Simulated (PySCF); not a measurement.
Isomers of C8H13ClO, mass 160.065 u with the commonest isotopes. Computed with PBE0/pcSseg-1 in PySCF (dipole) on a GFN2-xTB geometry, gas phase. One conformer each, none proved a minimum here; rigid rotors.

Task: Order these by rotational constant B, largest first.
A. `[CH3:1][CH2:2][C:3]1([C:4](=[O:5])[Cl:6])[CH2:7][CH2:8][CH2:9][CH2:10]1` with C1–C2–C3–C4 58°, C2–C3–C4–O5 -121°, C2–C3–C7–C8 108°, C3–C7–C8–C9 35°, C7–C8–C9–C10 -43°, C8–C9–C10–C3 35°
B. `[CH2:1]=[CH:2][C@@H:3]([CH2:4][CH:5]([CH3:6])[CH3:7])[C:8](=[O:9])[Cl:10]` with C1–C2–C3–C4 121°, C2–C3–C4–C5 175°, C3–C4–C5–C6 61°, C2–C3–C8–O9 114°
C. `[CH2:1]=[CH:2][C@@:3]1([Cl:4])[CH2:5][CH2:6][C@@H:7]1[CH2:8][O:9][CH3:10]` with C1–C2–C3–Cl4 101°, C6–C7–C8–O9 80°, C7–C8–O9–C10 -175°, C2–C3–C5–C6 133°, C3–C5–C6–C7 -9°, C5–C6–C7–C8 131°, C2–C3–C7–C6 -131°

Result: A (920.9 MHz), B (807.4 MHz), C (703.5 MHz).

Task: Order these by rotational constant C, smallest first.
A. `[CH2:1]=[CH:2][C@@H:3]([CH2:4][CH:5]([CH3:6])[CH3:7])[C:8](=[O:9])[Cl:10]` with C1–C2–C3–C4 121°, C2–C3–C4–C5 175°, C3–C4–C5–C6 61°, C2–C3–C8–O9 114°
B. `[CH2:1]=[CH:2][C@@:3]1([Cl:4])[CH2:5][CH2:6][C@@H:7]1[CH2:8][O:9][CH3:10]` with C1–C2–C3–Cl4 101°, C6–C7–C8–O9 80°, C7–C8–O9–C10 -175°, C2–C3–C5–C6 133°, C3–C5–C6–C7 -9°, C5–C6–C7–C8 131°, C2–C3–C7–C6 -131°
C. `[CH3:1][CH2:2][C:3]1([C:4](=[O:5])[Cl:6])[CH2:7][CH2:8][CH2:9][CH2:10]1` with C1–C2–C3–C4 58°, C2–C3–C4–O5 -121°, C2–C3–C7–C8 108°, C3–C7–C8–C9 35°, C7–C8–C9–C10 -43°, C8–C9–C10–C3 35°

Result: A (667.4 MHz), B (690.3 MHz), C (813.8 MHz).

Task: Order these by out-of-plane moment Σ m c² = (Ia + Ib − Ic)/2, smallest first.
A. `[CH2:1]=[CH:2][C@@:3]1([Cl:4])[CH2:5][CH2:6][C@@H:7]1[CH2:8][O:9][CH3:10]` with C1–C2–C3–Cl4 101°, C6–C7–C8–O9 80°, C7–C8–O9–C10 -175°, C2–C3–C5–C6 133°, C3–C5–C6–C7 -9°, C5–C6–C7–C8 131°, C2–C3–C7–C6 -131°
B. `[CH2:1]=[CH:2][C@@H:3]([CH2:4][CH:5]([CH3:6])[CH3:7])[C:8](=[O:9])[Cl:10]` with C1–C2–C3–C4 121°, C2–C3–C4–C5 175°, C3–C4–C5–C6 61°, C2–C3–C8–O9 114°
C. `[CH3:1][CH2:2][C:3]1([C:4](=[O:5])[Cl:6])[CH2:7][CH2:8][CH2:9][CH2:10]1` with C1–C2–C3–C4 58°, C2–C3–C4–O5 -121°, C2–C3–C7–C8 108°, C3–C7–C8–C9 35°, C7–C8–C9–C10 -43°, C8–C9–C10–C3 35°

Result: C (130.42 u·Å²), B (135.31 u·Å²), A (156.05 u·Å²).

```tsv
SMILES	point group	Ia (u·Å²)	Ib (u·Å²)	Ic (u·Å²)	κ	μa (D)	μb (D)	μc (D)
C=C[C@@]1(Cl)CC[C@@H]1COC	C1	325.87	718.38	732.16	-0.97	0.31	0.30	0.72
CCC1(C(=O)Cl)CCCC1	C1	333.11	548.77	621.04	-0.70	2.38	1.20	1.71
C=C[C@@H](CC(C)C)C(=O)Cl	C1	402.00	625.90	757.29	-0.52	1.24	2.34	1.32
```

Time and hardware: 3 timed runs behind this (PBE0/pcSseg-1 NMR shielding; inputs of 23 atoms) took 57 s to 2.6 min of wall time each, on one thread of Arm Neoverse V1 or Arm Neoverse V2 (where recorded). Some hosts were shared, so the times are rough.
